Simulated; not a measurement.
The livermorium ion Lv9+, configuration [Rn] 5f14 6d7 (not the ground configuration).

Method: scalar-relativistic Kohn-Sham, LDA (Slater exchange, Perdew-Wang correlation), spin-polarised, spherical densities, finite nucleus; open shells are filled with parallel spins first (spin-orbit coupling, left out, can overturn this in heavy ions); Fermi nuclear charge, rms radius 6.12 fm (estimated from 0.836 A^(1/3) + 0.57 fm); computed with a radial shooting solver on a logarithmic mesh with Libxc functionals.

Energy parts (hartree):
| part | energy |
|---|---|
| total | -51599.9155 |
| kinetic | 70619.9522 |
| electron-nucleus | -139123.9167 |
| Hartree | 17606.2022 |
| exchange-correlation | -702.1532 |

Orbitals (lengths in bohr, moments of r in powers of bohr; <r^-3> diverges for s and p1/2):
orbital,occ.,eigenvalue (hartree),<r^-3>,<1/r>
1s up,1,-7789.668,-,206.1
1s down,1,-7789.668,-,206.1
2s up,1,-1619.026,-,48.62
2s down,1,-1619.019,-,48.62
2p up,3,-1184.625,138200,32.96
2p down,3,-1184.618,138200,32.96
3s up,1,-441.3810,-,17.12
3s down,1,-441.3768,-,17.12
3p up,3,-326.1101,36960,12.92
3p down,3,-326.1059,36960,12.92
3d up,5,-261.3066,3062,11.54
3d down,5,-261.3007,3062,11.54
4s up,1,-131.8871,-,7.453
4s down,1,-131.8803,-,7.453
4p up,3,-94.64858,10900,5.900
4p down,3,-94.64212,10900,5.900
4d up,5,-70.05309,855.8,5.254
4d down,5,-70.04573,855.8,5.254
4f up,7,-47.90464,200.9,4.881
4f down,7,-47.89764,200.9,4.881
5s up,1,-39.04454,-,3.552
5s down,1,-39.03104,-,3.552
5p up,3,-26.48037,3223,2.849
5p down,3,-26.46725,3222,2.849
5d up,5,-17.37458,226.5,2.440
5d down,5,-17.36005,226.6,2.440
5f up,7,-9.13406,41.02,2.029
5f down,7,-9.11235,41.17,2.032
6s up,1,-11.50420,-,1.661
6s down,1,-11.45969,-,1.666
6p up,3,-7.87058,750.7,1.295
6p down,3,-7.79936,758.6,1.300
6d up,5,-5.17710,42.36,1.019
6d down,2,-5.09369,42.50,1.019

The highest occupied level is 6d down at -138.61 eV. The spin density at the nucleus is -207.9 e/bohr^3 (1s -4.4, 2s -21.4, 3s 7.6, 4s 8.5, 5s -4.7, 6s -193.7). The electron density at the nucleus is 5.885e+07 e/bohr^3 (large components only). Summed over all electrons, <r^2> = 35.56 bohr^2, which gives a Langevin (diamagnetic) susceptibility term of -28.2 x 10^-6 cm^3/mol.

Timing: the run behind this took 0.39 s of wall time on one thread (processor not recorded).
